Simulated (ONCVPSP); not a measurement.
## Building the ONCV potential for molybdenum (LDA (Perdew-Zunger), fully relativistic).

```
Element                 : Mo
Generator               : ONCVPSP 4.0.1
Type                    : optimised norm-conserving Vanderbilt (ONCV)
Functional              : LDA (Perdew-Zunger)
Relativity              : fully relativistic
Frozen core             : [Ar] 3d10
Valence charge          : 14
Reference configuration : 4s2 4p6 4d5 5s0.75 5p0.25
Partial waves           : 4s+5s: rc 2.00 bohr, ncon 4, nbas 8, qcut 5.6 1/bohr, 2 projectors; 4p+5p: rc 1.70 bohr, ncon 4, nbas 8, qcut 9.3 1/bohr, 2 projectors; 4d: rc 2.65 bohr, ncon 3, nbas 7, qcut 5.4 1/bohr, 3 projectors, debl 3.4 Ha
Local potential         : polynomial inside 1.30 bohr (lpopt 5, dvloc0 6 Ha)
Core correction         : Teter function, fcfact 2.5, rcfact 1.2
```

Open shells are filled in proportion to 2j + 1.

All-electron outer shells of the reference configuration (LDA (Perdew-Zunger), scalar-relativistic, ld1.x):

| shell | level (eV) | outermost node (bohr) | outermost maximum (bohr) |
| --- | --- | --- | --- |
| 3p | -379.25 | 0.17 | 0.38 |
| 3d | -221.67 | – | 0.32 |
| 4s | -64.78 | 0.51 | 0.99 |
| 4p | -38.95 | 0.52 | 1.06 |
| 5s | -4.58 | 1.34 | 2.89 |
| 4d | -4.27 | 0.53 | 1.38 |
| 5p | -1.38 | 1.54 | 4.00 |

(1) Estimate the cutoffs (Ha) at which the residual kinetic energy of the hardest occupied pseudo-wave falls to 1 and 0.1 mHa per electron.

(2) Does the potential have ghost states?

(3) Which valence shell sets the plane-wave cutoff?

Answers

(1) 23 Ha and 29 Ha.

(2) No bound ghost flagged; GHOST(+) flagged for s at 225.1 eV.

(3) 4p: 23 Ha for 1 mHa per electron, against 11 Ha for 4d.

Its largest configuration-test error is +1.6 meV (4s2 4p6 4d5 5s0 5p0). 2 of 4 tests not solved or not reliable.

The ONCVPSP run behind this needed 6.4 s on one thread (processor not recorded).
